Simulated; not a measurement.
Species: Au III. Configuration: [Xe] 4f14 5d8 6s1 (not the ground configuration). Calculated with a radial shooting solver on a logarithmic mesh with Libxc functionals: Dirac Kohn-Sham, BLYP, spin-unpolarised, spherical densities, point nucleus; open shells are shared between the two j in proportion to 2j + 1.

Spin-orbit splittings of the eigenvalues, e(l+1/2) - e(l-1/2), with zeta = 2 splitting/(2l+1) and mean radii in bohr:

shell	occ.	splitting (eV)	zeta (eV)	<r> j=l-1/2	<r> j=l+1/2
2p	6	1836	1224	0.05798	0.06653
3p	6	405.2	270.2	0.1736	0.1893
3d	10	87.08	34.83	0.1648	0.1696
4p	6	97.22	64.81	0.4094	0.4435
4d	10	18.10	7.240	0.4519	0.4631
4f	14	3.814	1.090	0.4950	0.5019
5p	6	16.81	11.20	0.9970	1.092
5d	8	1.793	0.7173	1.437	1.488

Timing: the run behind this needed 0.24 s on one thread (processor not recorded).
